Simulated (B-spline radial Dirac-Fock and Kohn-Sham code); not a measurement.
**Photoelectron lines of Cf⁵⁺ at 169 eV**

System: californium as Cf⁵⁺, configuration [Rn] 5f7.

These are calculated numbers from a radial B-spline solver; the model is a relativistic central-field model (Hartree-Slater potential of the initial state, Latter tail, multipole expansion of the photon field, Dirac-Fock thresholds). The asymmetry parameter β is from the dipole term alone. Kinetic energies are from the vacuum level. Open shells are spread statistically over j, without multiplet splitting.

The last column is dσ/dΩ = σ/(4π) · [1 + β P₂(cos θ)] at θ = 90° from the polarisation vector of linearly polarised light.

| subshell | electrons | binding (eV) | kinetic (eV) | σ (kb) | β | dσ/dΩ (kb/sr) |
| --- | --- | --- | --- | --- | --- | --- |
| 5f5/2 | 3 | 73.50 | 95.50 | 493 | 0.99 | 19.8 |
| 5f7/2 | 4 | 71.60 | 97.40 | ? | ? | ? |
| 6s | 2 | 126.6 | 42.38 | 51.2 | -0.40 | 4.90 |
| 6p1/2 | 2 | 98.89 | 70.11 | 119 | 1.20 | 3.78 |
| 6p3/2 | 4 | 82.25 | 86.75 | 147 | -0.36 | 13.8 |

Task: What are σ and β for 5f7/2?

Result: σ = 540 kb, the largest of all subshells and 40 % of the total, and β = 1.12, which gives dσ/dΩ = 19.0 kb/sr.

At such low photon energies correlation between channels can change these cross sections by tens of per cent.

Run: 12 s of CPU time on 1 thread of Neoverse-N1 (shared host), peak memory 0.43 GiB.
